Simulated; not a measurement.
Reactions of CH7AsSi, SMILES `C[SiH2][AsH2]`.

Gas-phase electronic energies from the program, PBE0-D4/def2-TZVP geometries. CCSD(T)/CBS adds triple-zeta CCSD(T) − MP2 to the extrapolated MP2 energy (def2 sets, frozen cores). This one scheme is used for every species. Functionals use def2-TZVPP. For As, Br, Ga, Ge, Se outer-core shells are correlated without core-valence functions, which leaves a few kJ/mol of doubt a bond. Scalar relativity is left out up to krypton. Each species was taken in one conformer, which may not be the lowest.

| reaction | CCSD(T)/CBS(def2) (kJ/mol) |
| --- | --- |
| `C[SiH2][AsH2]` + `[OH][GeH2][O][SiH3]` → `C[SiH2][GeH2][OH]` + `[SiH3]O[AsH2]` | 110 |
| `C[SiH2][AsH2]` + `[SiH3][SiH]1[CH2][AlH]1` → `C[SiH2][SiH]1[CH2][AlH]1` + `[SiH3][AsH2]` | 3 |
| `C[SiH2][AsH2]` + `CCOBF` → `CCO[SiH2]C` + `FB[AsH2]` | ? |
| `C[SiH2][AsH2]` + `[F][GeH3]` → `C[SiH2][GeH2][F]` + arsine | 16 |
| `C[SiH2][AsH2]` + `[CH3][AlH][SH]` → `C[SiH2][CH2][AlH][SH]` + arsine | ? |
| `C[SiH2][AsH2]` + `CB[SiH2]S` → `[SiH3][AsH2]` + `CB[SiH2]SC` | 54 |
| `C[SiH2][AsH2]` + `N[SiH3]` → `[SiH3]N[AsH2]` + `C[SiH3]` | 62 |
| `C[SiH2][AsH2]` + `[OH][Ga]([OH])[Br]` → `C[O][Ga]([OH])[Br]` + `[SiH3][AsH2]` | 103 |
| `C[SiH2][AsH2]` + `CC(C)(C)CO` → `OC[SiH2][AsH2]` + `CC(C)(C)C` | ? |
| `C[SiH2][AsH2]` + `CC[Se][SiH2]C` → `C[SiH2][SiH2][AsH2]` + `CC[Se]C` | 103 |

Q: Fill in the missing values. (An estimate is asked.)

A: Computed: `C[SiH2][AsH2]` + `CCOBF` → `CCO[SiH2]C` + `FB[AsH2]`: +79.6 kJ/mol; `C[SiH2][AsH2]` + `[CH3][AlH][SH]` → `C[SiH2][CH2][AlH][SH]` + arsine: +18.8 kJ/mol; `C[SiH2][AsH2]` + `CC(C)(C)CO` → `OC[SiH2][AsH2]` + `CC(C)(C)C`: +29.0 kJ/mol.

Largest T1 diagnostic: 0.014, for `[SiH3][SiH]1[CH2][AlH]1`.

Wall-clock times of runs on species here (4 to 18 atoms): PBE0-D4/def2-TZVPP single point (28 runs), 0.35 to 15 s each on 2 to 4 threads, plus one NVIDIA H100 GPU for 4 of the runs; PBE0-D4/def2-TZVP vibrational analysis (20 runs), 4.7 s to 9.2 min each on 2 to 4 threads, plus one NVIDIA H100 GPU for one of the runs. They ran on various AMD EPYC, Arm Neoverse and Intel Xeon processors (where recorded). Some hosts and some GPUs were shared with other jobs. The program was a development build.
